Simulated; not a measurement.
Species: Hs IV. Configuration: [Hg] 5f14 6p5 6d5 7s1 (not the ground configuration).

Calculated with a radial shooting solver on a logarithmic mesh with Libxc functionals: scalar-relativistic Kohn-Sham, LDA (Slater exchange, Perdew-Wang correlation), spin-polarised, spherical densities, finite nucleus; open shells are filled with parallel spins first (spin-orbit coupling, left out, can overturn this in heavy ions); Fermi nuclear charge, rms radius 5.97 fm (estimated from 0.836 A^(1/3) + 0.57 fm).

Energy parts (hartree):
part                        energy
total                  -42501.5419
kinetic                 54561.1014
electron-nucleus      -111647.6311
Hartree                 15200.5622
exchange-correlation     -615.5744

Orbitals (lengths in bohr, moments of r in powers of bohr; <r^-3> diverges for s and p1/2):
orbital  occ.  eigenvalue (hartree)  <r^-3>      <r>   <1/r>
1s up       1             -6395.690       -  0.01052   170.4
1s down     1             -6395.686       -  0.01052   170.4
2s up       1             -1279.894       -  0.04411   40.27
2s down     1             -1279.886       -  0.04411   40.27
2p up       3             -987.0156   97360  0.04359   29.84
2p down     3             -987.0073   97360  0.04359   29.84
3s up       1             -340.2226       -   0.1147   14.49
3s down     1             -340.2177       -   0.1147   14.49
3p up       3             -261.6256   25210   0.1232   11.65
3p down     3             -261.6205   25210   0.1232   11.65
3d up       5             -209.9942    2337   0.1133   10.55
3d down     5             -209.9877    2337   0.1133   10.55
4s up       1             -95.82789       -   0.2451   6.350
4s down     1             -95.81970       -   0.2451   6.350
4p up       3             -70.34707    7193   0.2722   5.265
4p down     3             -70.33879    7193   0.2721   5.265
4d up       5             -50.69299   625.3   0.2809   4.725
4d down     5             -50.68383   625.3   0.2809   4.725
4f up       7             -31.86849   146.4   0.2680   4.376
4f down     7             -31.85984   146.4   0.2679   4.376
5s up       1             -24.73394       -   0.4871   2.995
5s down     1             -24.71703       -   0.4871   2.995
5p up       3             -16.32364    2000   0.5600   2.481
5p down     3             -16.30682    2001   0.5599   2.481
5d up       5              -9.30120   150.6   0.6370   2.105
5d down     5              -9.28067   150.8   0.6362   2.108
5f up       7              -2.86874   23.46   0.8000   1.630
5f down     7              -2.82703   23.82   0.7923   1.642
6s up       1              -5.14837       -    1.023   1.322
6s down     1              -5.06856       -    1.015   1.334
6p up       3              -3.01444   365.7    1.275   1.024
6p down     2              -2.89080   378.0    1.263   1.037
6d up       5              -1.35894   16.79    1.769  0.7180
6d down     0              -1.20699   16.91    1.785  0.7166
7s up       1              -1.30774       -    2.321  0.5490
7s down     0              -1.17515       -    2.390  0.5311

The highest occupied level is 7s up at -35.585 eV. The spin density at the nucleus is 1386 e/bohr^3 (1s -4, 2s -6, 3s 5, 4s 4, 5s 0, 6s -191, 7s 1578).

Cost: the calculation behind this needed 0.46 s on one thread (processor not recorded).
